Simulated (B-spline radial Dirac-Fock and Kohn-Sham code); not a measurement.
**X-ray scattering factor of Cm³⁺**

System: the Cm³⁺ ion, configuration [Rn] 5f5 7s2 (an excited configuration).

Input of the calculation (task.json; shells as n, l, electrons):

```json
{"items": [{
  "Z": 96,
  "q": 3,
  "cfg": [[1, 0, 2], [2, 0, 2], [2, 1, 6], [3, 0, 2], [3, 1, 6], [3, 2, 10], [4, 0, 2], [4, 1, 6], [4, 2, 10], [4, 3, 14], [5, 0, 2], [5, 1, 6], [5, 2, 10], [5, 3, 5], [6, 0, 2], [6, 1, 6], [7, 0, 2]],
  "A": 247,
  "rrms": 5.8153,
  "do": ["scatter"],
  "s": [0.0, 0.05, 0.1, 0.15, 0.2, 0.25, 0.3, 0.35, 0.4, 0.45, 0.5, 0.6, 0.7, 0.8, 0.9, 1.0, 1.1, 1.2, 1.4, 1.6, 1.8, 2.0, 2.5, 3.0, 3.5, 4.0, 5.0, 6.0],
  "pz": [0, 0.1, 0.14, 0.2, 0.28, 0.4, 0.56, 0.8, 1.1, 1.6, 2.2, 3.2, 4.5, 6.3, 9.0, 13.0, 18.0, 25.0, 36.0, 50.0, 71.0],
  "hv_scatter": [2000, 8047.8, 17479.3, 20000, 50000, 100000, 200000, 500000]
}]}
```

Command: `python xray_run.py task.json out`

These are calculated numbers from a radial finite-basis atomic code; the model is configuration-average Dirac-Fock orbitals. f₀ is the Fourier transform of the spherical electron density, S the Waller-Hartree incoherent function, and s = sin θ/λ.

| s (Å⁻¹) | f₀ | S |
| --- | --- | --- |
| 0 | 93.000 | 0.000 |
| 0.05 | 91.872 | 1.341 |
| 0.1 | 88.875 | 4.308 |
| 0.15 | 84.840 | 7.478 |
| 0.2 | 80.463 | 10.468 |
| 0.25 | 76.105 | 13.275 |
| 0.3 | 71.908 | 15.929 |
| 0.35 | 67.946 | 18.478 |
| 0.4 | 64.267 | 20.911 |
| 0.45 | 60.895 | 23.182 |
| 0.5 | 57.823 | 25.282 |
| 0.6 | 52.457 | 29.116 |
| 0.7 | 47.901 | 32.684 |
| 0.8 | 43.952 | 36.030 |
| 0.9 | 40.494 | 39.139 |
| 1 | 37.444 | 42.021 |
| 1.1 | 34.732 | 44.672 |
| 1.2 | 32.292 | 47.075 |
| 1.4 | 28.034 | 51.154 |
| 1.6 | 24.426 | 54.494 |
| 1.8 | 21.410 | 57.404 |
| 2 | 18.978 | 60.059 |
| 2.5 | 15.054 | 65.924 |
| 3 | 12.879 | 70.731 |
| 3.5 | 11.174 | 74.413 |
| 4 | 9.560 | 77.173 |
| 5 | 6.949 | 81.046 |
| 6 | 5.479 | 83.725 |

f₀ starts at the number of electrons, 93, and has fallen to half at s ≈ 0.74 Å⁻¹. The sum of ⟨r²⟩ over the electrons is 63.27 bohr².
